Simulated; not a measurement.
The curium ion Cm2+ inside a hard spherical wall (all orbitals vanish at R), configuration held at [Rn] 5f8 and not refilled when levels cross. All-electron calculation, scalar-relativistic Kohn-Sham, PBEsol, spin-polarised, spherical densities, point nucleus; open shells are filled with parallel spins first (spin-orbit coupling, left out, can overturn this in heavy ions). Program: a radial shooting solver on a logarithmic mesh with Libxc functionals. Eigenvalues in eV for spin up, with the zero of energy where the potential of the charges vanishes at infinity; a dash marks a level that is unbound or too diffuse for the functional's potential to be trusted. A positive occupied level is held by the wall or, in an anion where self-interaction has pushed it up, behind a barrier. The pressure on the wall is -dE/dV.

R (bohr)  E (hartree)  kinetic (hartree)    e(5d)    e(6s)    e(6p)    e(5f)  e(7s, empty)  e(6d, empty)  pressure (GPa)
free      -31217.8672          37501.585  -131.14  -67.841  -38.130  -18.084       -15.104       -13.533               0
20        -31217.8672          37501.585  -131.14  -67.841  -38.130  -18.084       -15.104       -13.533        < 0.0001
15        -31217.8672          37501.585  -131.14  -67.841  -38.130  -18.084       -15.104       -13.533        < 0.0001
12        -31217.8672          37501.585  -131.14  -67.841  -38.130  -18.084       -15.104       -13.533        < 0.0001
10        -31217.8672          37501.585  -131.14  -67.841  -38.130  -18.084       -15.103       -13.533        < 0.0001
8         -31217.8672          37501.585  -131.14  -67.839  -38.129  -18.082       -15.074       -13.521         0.00149
6         -31217.8661          37501.596  -131.08  -67.788  -38.085  -18.026       -14.543       -13.310           0.146
5         -31217.8582          37501.667  -130.80  -67.565  -37.888  -17.776       -12.941       -12.638            1.86
4         -31217.7801          37502.288  -129.33  -66.392  -36.762  -16.428        -6.777        -9.891            29.7
3.5       -31217.5825          37503.664  -126.94  -64.520  -34.781  -14.230         1.773        -5.937             130
3         -31216.9056          37507.776  -121.49  -60.203  -29.731   -9.136        20.544         2.955             617

Timing: 11 timed runs behind this took 0.34 to 0.4 s of wall time each (median 0.38 s), on one thread (processor not recorded).
